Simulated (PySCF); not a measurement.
A GIAO shielding run with PySCF (density fitting, non-relativistic, gas phase) on SMILES CC(C)=PCCCO, C$_{6}$H$_{13}$OP:

```
$ OMP_NUM_THREADS=1 python probes_run.py task.json out

{"job": {"kind": "nmr", "xc": "wB97X-D", "basis": "pcSseg-1", "pop": false}, "charge": 0, "multiplicity": 1}
C     -2.817148     0.303427     1.257500
C     -1.652153    -0.058979     0.383394
C     -1.727795     0.432136    -1.035855
P     -0.429036    -0.995799     1.070873
C      0.796200    -1.196695    -0.328892
C      1.761182    -0.024319    -0.524166
C      2.798117     0.108596     0.579195
O      2.250562     0.193656     1.866363
H     -2.723303    -0.110320     2.272504
H     -3.761852    -0.065060     0.819260
H     -2.918441     1.400550     1.339851
H     -0.805610     0.936904    -1.360569
H     -2.562210     1.135965    -1.175412
H     -1.887158    -0.406771    -1.735516
H      1.377222    -2.108048    -0.106719
H      0.247200    -1.398951    -1.262748
H      1.195778     0.922525    -0.603850
H      2.297205    -0.133505    -1.483539
H      3.443716    -0.785495     0.585216
H      3.457694     0.971961     0.354682
H      1.591809     0.897636     1.876764
```

Hardware: 1 thread of an Intel Xeon Platinum 8375C, shared host.

**Question.** How large is the calculation?

**Answer.** 72 electrons, 208 basis functions and 1098 auxiliary functions.

**Question.** How long does it take, and how much memory does it need?

**Answer.** 48 s of wall time, with 15 SCF cycles and 7 response iterations; peak memory 1.2 GiB. Times on a shared host scatter by some tens of per cent.

**Question.** And these other runs on the same molecule and hardware: GIAO shielding at PBE0/pcSseg-1?

**Answer.** PBE0/pcSseg-1: 208 functions, 48 s.
